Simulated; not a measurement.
Nudged elastic band run: BrClH$_{4}$Si

The input (input.yaml):

```yaml
crystal:
  periodic: [false, false, false]
  atoms:
    - { symbol: Si, position_ang: [0.327874, 0.0, -0.052492] }
    - { symbol: Cl, position_ang: [0.31914, 0.0, 2.048466] }
    - { symbol: H, position_ang: [1.761631, 0.0, -0.487811] }
    - { symbol: H, position_ang: [-0.36862, 1.235877, -0.531339] }
    - { symbol: H, position_ang: [-0.36862, -1.235877, -0.531339] }
    - { symbol: Br, position_ang: [-3.451778, 0.0, 1.465429] }
    - { symbol: H, position_ang: [-2.110826, 0.0, 2.007683] }
basis:
  gaussian: { orbitals: def2-SVP }
hamiltonian:
  xc: pbe
neb:
  order_check: false
  images: 9
  f_tol: 0.05
  max_iterations: 60
  max_displacement: 0.5
  optimiser: fire
  final_atoms:
    - { symbol: Si, position_ang: [-0.43940872, 0.0, -0.56671707] }
    - { symbol: Cl, position_ang: [0.05284508, 0.0, 3.5478927] }
    - { symbol: H, position_ang: [0.68883402, 0.0, 0.41587371] }
    - { symbol: H, position_ang: [-0.42369425, 1.232424, -1.41862575] }
    - { symbol: H, position_ang: [-0.42369425, -1.232424, -1.41862575] }
    - { symbol: Br, position_ang: [-2.36784139, 0.0, 0.61408418] }
    - { symbol: H, position_ang: [-0.97823947, 0.0, 2.74471498] }
  initial_path:
    images:
      - { positions_ang: [[0.327874, 0.0, -0.052492], [0.31914, 0.0, 2.048466], [1.761631, 0.0, -0.487811], [-0.36862, 1.235877, -0.531339], [-0.36862, -1.235877, -0.531339], [-3.451778, 0.0, 1.465429], [-2.110826, 0.0, 2.007683]] }
      - { positions_ang: [[0.26495953, 0.0, -0.03928767], [0.24604433, 0.0, 2.13733528], [1.68958396, 0.0, -0.47813279], [-0.42739742, 1.2269816, -0.52288477], [-0.42739742, -1.2269816, -0.52288477], [-3.25793717, 0.0, 1.32768891], [-1.97905481, 0.0, 2.01676281]] }
      - { positions_ang: [[0.20204507, 0.0, -0.02608335], [0.17294866, 0.0, 2.22620456], [1.61753693, 0.0, -0.46845457], [-0.48617484, 1.2180862, -0.51443054], [-0.48617484, -1.2180862, -0.51443054], [-3.06409634, 0.0, 1.18994882], [-1.84728362, 0.0, 2.02584262]] }
      - { positions_ang: [[0.1391306, 0.0, -0.01287902], [0.09985299, 0.0, 2.31507384], [1.54548989, 0.0, -0.45877636], [-0.54495227, 1.2091908, -0.50597631], [-0.54495227, -1.2091908, -0.50597631], [-2.87025551, 0.0, 1.05220873], [-1.71551244, 0.0, 2.03492242]] }
      - { positions_ang: [[0.07621614, 0.0, 0.0003253], [0.02675732, 0.0, 2.40394312], [1.47344286, 0.0, -0.44909814], [-0.60372969, 1.2002954, -0.49752207], [-0.60372969, -1.2002954, -0.49752207], [-2.67641469, 0.0, 0.91446863], [-1.58374125, 0.0, 2.04400223]] }
      - { positions_ang: [[0.01330167, 0.0, 0.01352963], [-0.04633835, 0.0, 2.4928124], [1.40139582, 0.0, -0.43941993], [-0.66250711, 1.1914, -0.48906784], [-0.66250711, -1.1914, -0.48906784], [-2.48257386, 0.0, 0.77672854], [-1.45197006, 0.0, 2.05308204]] }
      - { positions_ang: [[-0.07724041, 0.0, -0.10251971], [-0.02650167, 0.0, 2.70382846], [1.25888346, 0.0, -0.2683612], [-0.61474454, 1.1996048, -0.67497942], [-0.61474454, -1.1996048, -0.67497942], [-2.45962737, 0.0, 0.74419967], [-1.35722394, 0.0, 2.19140863]] }
      - { positions_ang: [[-0.16778249, 0.0, -0.21856905], [-0.00666498, 0.0, 2.91484452], [1.1163711, 0.0, -0.09730247], [-0.56698197, 1.2078096, -0.86089101], [-0.56698197, -1.2078096, -0.86089101], [-2.43668087, 0.0, 0.7116708], [-1.26247782, 0.0, 2.32973522]] }
      - { positions_ang: [[-0.25832457, 0.0, -0.33461839], [0.0131717, 0.0, 3.12586058], [0.97385874, 0.0, 0.07375626], [-0.5192194, 1.2160144, -1.04680259], [-0.5192194, -1.2160144, -1.04680259], [-2.41373438, 0.0, 0.67914193], [-1.1677317, 0.0, 2.4680618]] }
      - { positions_ang: [[-0.34886664, 0.0, -0.45066773], [0.03300839, 0.0, 3.33687664], [0.83134638, 0.0, 0.24481498], [-0.47145683, 1.2242192, -1.23271417], [-0.47145683, -1.2242192, -1.23271417], [-2.39078789, 0.0, 0.64661305], [-1.07298558, 0.0, 2.60638839]] }
      - { positions_ang: [[-0.43940872, 0.0, -0.56671707], [0.05284508, 0.0, 3.5478927], [0.68883402, 0.0, 0.41587371], [-0.42369425, 1.232424, -1.41862575], [-0.42369425, -1.232424, -1.41862575], [-2.36784139, 0.0, 0.61408418], [-0.97823947, 0.0, 2.74471498]] }
```

Launched with:

```bash
$ dft run input.yaml --threads 2 --pin off --max-ram 3072MiB --backend cpu --events-out ev --progress --plain --runs-dir out
```

Output, in part (warnings, iteration lines, the closing report on the highest movable image, with atoms numbered from 0):

```
NEB end point (image 0): max|allowed force component| = 1.521e-2 eV/Å (the criterion of neb.relax_end_points is 1.000e-2)
NEB end point (image 10): max|allowed force component| = 2.836e-2 eV/Å (the criterion of neb.relax_end_points is 1.000e-2)
NEB iter   1: max|band force component| = 6.027e0 eV/Å  barrier→ = 2.1425 eV  barrier← = 2.0803 eV  Δτ_max = 0.0886 Å  (281 SCF iters)
NEB iter   2: max|band force component| = 1.910e0 eV/Å  barrier→ = 1.8202 eV  barrier← = 1.7580 eV  Δτ_max = 0.0993 Å  (246 SCF iters)
NEB iter   3: max|band force component| = 2.343e0 eV/Å  barrier→ = 1.6644 eV  barrier← = 1.6022 eV  Δτ_max = 0.0086 Å  (245 SCF iters)
NEB iter   4: max|band force component| = 2.088e0 eV/Å  barrier→ = 1.6452 eV  barrier← = 1.5830 eV  Δτ_max = 0.0162 Å  (218 SCF iters)
NEB iter   5: max|band force component| = 1.590e0 eV/Å  barrier→ = 1.6122 eV  barrier← = 1.5500 eV  Δτ_max = 0.0218 Å  (239 SCF iters)
NEB iter   6: max|band force component| = 1.232e0 eV/Å  barrier→ = 1.5740 eV  barrier← = 1.5117 eV  Δτ_max = 0.0241 Å  (238 SCF iters)
NEB iter   7: max|band force component| = 1.155e0 eV/Å  barrier→ = 1.5383 eV  barrier← = 1.4761 eV  Δτ_max = 0.0043 Å  (245 SCF iters)
NEB iter   8: max|band force component| = 1.137e0 eV/Å  barrier→ = 1.5320 eV  barrier← = 1.4698 eV  Δτ_max = 0.0084 Å  (173 SCF iters)
NEB iter   9: max|band force component| = 1.100e0 eV/Å  barrier→ = 1.5198 eV  barrier← = 1.4576 eV  Δτ_max = 0.0125 Å  (200 SCF iters)
NEB iter  10: max|band force component| = 1.045e0 eV/Å  barrier→ = 1.5025 eV  barrier← = 1.4402 eV  Δτ_max = 0.0163 Å  (227 SCF iters)
NEB iter  11: max|band force component| = 9.743e-1 eV/Å  barrier→ = 1.4809 eV  barrier← = 1.4187 eV  Δτ_max = 0.0199 Å  (226 SCF iters)
NEB iter  12: max|band force component| = 8.889e-1 eV/Å  barrier→ = 1.4564 eV  barrier← = 1.3941 eV  Δτ_max = 0.0231 Å  (233 SCF iters)
NEB iter  13: max|band force component| = 7.912e-1 eV/Å  barrier→ = 1.4300 eV  barrier← = 1.3677 eV  Δτ_max = 0.0288 Å  (241 SCF iters)
NEB iter  14: max|band force component| = 6.715e-1 eV/Å  barrier→ = 1.4001 eV  barrier← = 1.3378 eV  Δτ_max = 0.0350 Å  (239 SCF iters)
NEB iter  15: max|band force component| = 5.583e-1 eV/Å  barrier→ = 1.3680 eV  barrier← = 1.3057 eV  Δτ_max = 0.0414 Å  (244 SCF iters)
NEB iter  16: max|band force component| = 4.535e-1 eV/Å  barrier→ = 1.3357 eV  barrier← = 1.2734 eV  CI = image 6  Δτ_max = 0.0473 Å  (243 SCF iters)
NEB iter  17: max|band force component| = 3.653e-1 eV/Å  barrier→ = 1.3082 eV  barrier← = 1.2459 eV  CI = image 6  Δτ_max = 0.0510 Å  (249 SCF iters)
NEB iter  18: max|band force component| = 3.160e-1 eV/Å  barrier→ = 1.2896 eV  barrier← = 1.2273 eV  CI = image 6  Δτ_max = 0.0034 Å  (248 SCF iters)
NEB iter  19: max|band force component| = 3.121e-1 eV/Å  barrier→ = 1.2886 eV  barrier← = 1.2264 eV  CI = image 6  Δτ_max = 0.0066 Å  (181 SCF iters)
NEB iter  20: max|band force component| = 3.029e-1 eV/Å  barrier→ = 1.2871 eV  barrier← = 1.2248 eV  CI = image 6  Δτ_max = 0.0097 Å  (196 SCF iters)
NEB iter  21: max|band force component| = 2.855e-1 eV/Å  barrier→ = 1.2854 eV  barrier← = 1.2231 eV  CI = image 6  Δτ_max = 0.0125 Å  (218 SCF iters)
NEB iter  22: max|band force component| = 2.572e-1 eV/Å  barrier→ = 1.2839 eV  barrier← = 1.2217 eV  CI = image 6  Δτ_max = 0.0150 Å  (233 SCF iters)
NEB iter  23: max|band force component| = 2.169e-1 eV/Å  barrier→ = 1.2830 eV  barrier← = 1.2207 eV  CI = image 6  Δτ_max = 0.0171 Å  (236 SCF iters)
NEB iter  24: max|band force component| = 1.700e-1 eV/Å  barrier→ = 1.2826 eV  barrier← = 1.2203 eV  CI = image 6  Δτ_max = 0.0205 Å  (236 SCF iters)
NEB iter  25: max|band force component| = 1.559e-1 eV/Å  barrier→ = 1.2826 eV  barrier← = 1.2203 eV  CI = image 6  Δτ_max = 0.0019 Å  (234 SCF iters)
NEB iter  26: max|band force component| = 1.457e-1 eV/Å  barrier→ = 1.2825 eV  barrier← = 1.2202 eV  CI = image 6  Δτ_max = 0.0038 Å  (166 SCF iters)
NEB iter  27: max|band force component| = 1.331e-1 eV/Å  barrier→ = 1.2822 eV  barrier← = 1.2200 eV  CI = image 6  Δτ_max = 0.0055 Å  (181 SCF iters)
NEB iter  28: max|band force component| = 1.164e-1 eV/Å  barrier→ = 1.2820 eV  barrier← = 1.2197 eV  CI = image 6  Δτ_max = 0.0071 Å  (192 SCF iters)
NEB iter  29: max|band force component| = 9.742e-2 eV/Å  barrier→ = 1.2817 eV  barrier← = 1.2195 eV  CI = image 6  Δτ_max = 0.0084 Å  (196 SCF iters)
NEB iter  30: max|band force component| = 7.768e-2 eV/Å  barrier→ = 1.2816 eV  barrier← = 1.2193 eV  CI = image 6  Δτ_max = 0.0011 Å  (196 SCF iters)
NEB iter  31: max|band force component| = 7.475e-2 eV/Å  barrier→ = 1.2815 eV  barrier← = 1.2193 eV  CI = image 6  Δτ_max = 0.0021 Å  (160 SCF iters)
NEB iter  32: max|band force component| = 7.279e-2 eV/Å  barrier→ = 1.2815 eV  barrier← = 1.2192 eV  CI = image 6  Δτ_max = 0.0032 Å  (164 SCF iters)
NEB iter  33: max|band force component| = 7.345e-2 eV/Å  barrier→ = 1.2814 eV  barrier← = 1.2192 eV  CI = image 6  Δτ_max = 0.0042 Å  (168 SCF iters)
NEB iter  34: max|band force component| = 7.253e-2 eV/Å  barrier→ = 1.2814 eV  barrier← = 1.2191 eV  CI = image 6  Δτ_max = 0.0052 Å  (172 SCF iters)
NEB iter  35: max|band force component| = 6.964e-2 eV/Å  barrier→ = 1.2813 eV  barrier← = 1.2191 eV  CI = image 6  Δτ_max = 0.0063 Å  (176 SCF iters)
NEB iter  36: max|band force component| = 6.516e-2 eV/Å  barrier→ = 1.2813 eV  barrier← = 1.2190 eV  CI = image 6  Δτ_max = 0.0081 Å  (178 SCF iters)
NEB iter  37: max|band force component| = 5.919e-2 eV/Å  barrier→ = 1.2812 eV  barrier← = 1.2189 eV  CI = image 6  Δτ_max = 0.0104 Å  (182 SCF iters)
NEB iter  38: max|band force component| = 5.160e-2 eV/Å  barrier→ = 1.2812 eV  barrier← = 1.2189 eV  CI = image 6  Δτ_max = 0.0132 Å  (184 SCF iters)
NEB iter  39: max|band force component| = 4.316e-2 eV/Å  barrier→ = 1.2812 eV  barrier← = 1.2189 eV  CI = image 6  Δτ_max = 0.0000 Å  (430 SCF iters)
Total energy: -90476.55766990 eV, -3324.9521671555 hartree
Atom 0 at    -0.204839     0.000000    -0.092392 Å, force     0.005181     0.000000    -0.002196 eV/Å
Atom 1 at     0.088379     0.000000     2.458303 Å, force    -0.006491    -0.000000    -0.007467 eV/Å
Atom 2 at     1.295330    -0.000000     0.028015 Å, force     0.002811    -0.000000    -0.004775 eV/Å
Atom 3 at    -0.547757     1.273585    -0.802636 Å, force     0.000495    -0.000558     0.005226 eV/Å
Atom 4 at    -0.547757    -1.273585    -0.802636 Å, force     0.000495     0.000558     0.005226 eV/Å
Atom 5 at    -2.615971    -0.000000     0.912331 Å, force    -0.001820    -0.000000     0.002197 eV/Å
Atom 6 at    -1.358584    -0.000000     2.217613 Å, force    -0.000672     0.000000     0.001789 eV/Å
Dipole moment:     0.195457     0.000000    -0.089895 e Å
```

The run converged. Another band between the same ends (9 images) ends at a top of the same energy, where a vibrational analysis finds 2 clearly imaginary modes. The orbitals stay closed-shell, which can raise the energy where a bond breaks towards radicals; this wasn't checked here.

Final band (atoms are numbered from 1 in the order of the input):

```json
{"image": "0", "path coordinate (Å)": "0.00", "energy (kcal/mol)": "0.0", "Si1–Cl2 (Å)": "2.10", "Br6–H7 (Å)": "1.45", "Si1–Br6 (Å)": "4.07"}
{"image": "1", "path coordinate (Å)": "0.30", "energy (kcal/mol)": "0.2", "Si1–Cl2 (Å)": "2.11", "Br6–H7 (Å)": "1.45", "Si1–Br6 (Å)": "3.80"}
{"image": "2", "path coordinate (Å)": "0.60", "energy (kcal/mol)": "1.7", "Si1–Cl2 (Å)": "2.12", "Br6–H7 (Å)": "1.46", "Si1–Br6 (Å)": "3.51"}
{"image": "3", "path coordinate (Å)": "0.91", "energy (kcal/mol)": "6.0", "Si1–Cl2 (Å)": "2.14", "Br6–H7 (Å)": "1.48", "Si1–Br6 (Å)": "3.26"}
{"image": "4", "path coordinate (Å)": "1.22", "energy (kcal/mol)": "14.1", "Si1–Cl2 (Å)": "2.22", "Br6–H7 (Å)": "1.52", "Si1–Br6 (Å)": "3.00"}
{"image": "5", "path coordinate (Å)": "1.53", "energy (kcal/mol)": "24.4", "Si1–Cl2 (Å)": "2.36", "Br6–H7 (Å)": "1.63", "Si1–Br6 (Å)": "2.78"}
{"image": "6", "path coordinate (Å)": "1.85", "energy (kcal/mol)": "29.5", "Si1–Cl2 (Å)": "2.57", "Br6–H7 (Å)": "1.81", "Si1–Br6 (Å)": "2.61"}
{"image": "7", "path coordinate (Å)": "2.31", "energy (kcal/mol)": "22.3", "Si1–Cl2 (Å)": "2.94", "Br6–H7 (Å)": "2.01", "Si1–Br6 (Å)": "2.42"}
{"image": "8", "path coordinate (Å)": "2.78", "energy (kcal/mol)": "10.9", "Si1–Cl2 (Å)": "3.32", "Br6–H7 (Å)": "2.16", "Si1–Br6 (Å)": "2.31"}
{"image": "9", "path coordinate (Å)": "3.25", "energy (kcal/mol)": "3.3", "Si1–Cl2 (Å)": "3.71", "Br6–H7 (Å)": "2.31", "Si1–Br6 (Å)": "2.27"}
{"image": "10", "path coordinate (Å)": "3.72", "energy (kcal/mol)": "1.4", "Si1–Cl2 (Å)": "4.14", "Br6–H7 (Å)": "2.54", "Si1–Br6 (Å)": "2.26"}
```

Time of the run: 6.5 min on 2 threads of Arm Neoverse V2 (shared host), peak memory 0.17 GiB.
